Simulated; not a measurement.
Reactions of CH9NSSi2 (`NC[SiH2]S[SiH3]`).

Computed with an electronic-structure code on PBE0-D4/def2-TZVP structures; ΔE is electronic, products minus reactants. CCSD(T)/CBS adds triple-zeta CCSD(T) − MP2 to the extrapolated MP2 energy (def2 sets, frozen cores). This one scheme is used for every species. def2 core potentials past Kr. For Cd, Ge outer-core shells are correlated without core-valence functions, which leaves a few kJ/mol of doubt a bond. Scalar relativity is left out up to krypton. Each species was taken in one conformer, which may not be the lowest.

```json
{"reaction": "`NC[SiH2]S[SiH3]` + `CC[SiH2]F` → `C[SiH2]S[SiH3]` + `NCC[SiH2]F`", "CCSD(T)/CBS(def2) (kcal/mol)": "?"}
{"reaction": "`NC[SiH2]S[SiH3]` + H₂ → `NC[SiH3]` + `[SiH3]S`", "CCSD(T)/CBS(def2) (kcal/mol)": "12.2"}
{"reaction": "`NC[SiH2]S[SiH3]` + `[NH2][AlH2]` → `NC[SiH2][NH][AlH2]` + `[SiH3]S`", "CCSD(T)/CBS(def2) (kcal/mol)": "3.1"}
{"reaction": "`NC[SiH2]S[SiH3]` + `[OH][GeH3]` → `O[SiH2]S[SiH3]` + `N[CH2][GeH3]`", "CCSD(T)/CBS(def2) (kcal/mol)": "?"}
{"reaction": "`NC[SiH2]S[SiH3]` + `[SiH3]S` → `[SiH3]S[SiH2]S[SiH3]` + CH₃NH₂", "CCSD(T)/CBS(def2) (kcal/mol)": "-20.3"}
{"reaction": "`NC[SiH2]S[SiH3]` + `N[CH2][GeH3]` → `N[SiH2]S[SiH3]` + `NC[CH2][GeH3]`", "CCSD(T)/CBS(def2) (kcal/mol)": "?"}
{"reaction": "`NC[SiH2]S[SiH3]` + BH₃ → `BC[SiH2]S[SiH3]` + NH₃", "CCSD(T)/CBS(def2) (kcal/mol)": "-29.2"}
{"reaction": "`NC[SiH2]S[SiH3]` + H₂O → `O[SiH2]S[SiH3]` + CH₃NH₂", "CCSD(T)/CBS(def2) (kcal/mol)": "-25.0"}
{"reaction": "`NC[SiH2]S[SiH3]` + `FB[SiH2]S` → `NC[SiH2]BF` + `[SiH3]S[SiH2]S`", "CCSD(T)/CBS(def2) (kcal/mol)": "0.5"}
{"reaction": "`NC[SiH2]S[SiH3]` + `[OH][Cd][Cl]` → `[SiH3][O][Cd][Cl]` + `NC[SiH2]S`", "CCSD(T)/CBS(def2) (kcal/mol)": "-10.0"}
```

(1) Fill in the missing values. (An estimate is asked.)

Largest T1 diagnostic: 0.015, for `[OH][Cd][Cl]`.

## Answers

(1) The program gave: `NC[SiH2]S[SiH3]` + `CC[SiH2]F` → `C[SiH2]S[SiH3]` + `NCC[SiH2]F`: -5.6 kcal/mol; `NC[SiH2]S[SiH3]` + `[OH][GeH3]` → `O[SiH2]S[SiH3]` + `N[CH2][GeH3]`: -16.2 kcal/mol; `NC[SiH2]S[SiH3]` + `N[CH2][GeH3]` → `N[SiH2]S[SiH3]` + `NC[CH2][GeH3]`: -28.5 kcal/mol.

Wall times of runs on species here (2 to 14 atoms): PBE0-D4/def2-TZVP relaxation (26 runs), 0.15 s to 3.1 min each on 2 to 4 threads, plus one NVIDIA H100 GPU for 3 of the runs; PBE0-D4/def2-TZVP vibrational analysis (16 runs), 0.15 s to 2.9 min each on 2 to 4 threads, plus one NVIDIA H100 GPU for one of the runs. They ran on various AMD EPYC, Arm Neoverse and Intel Xeon processors (where recorded). Some hosts and some GPUs were shared, and the program was a development build.
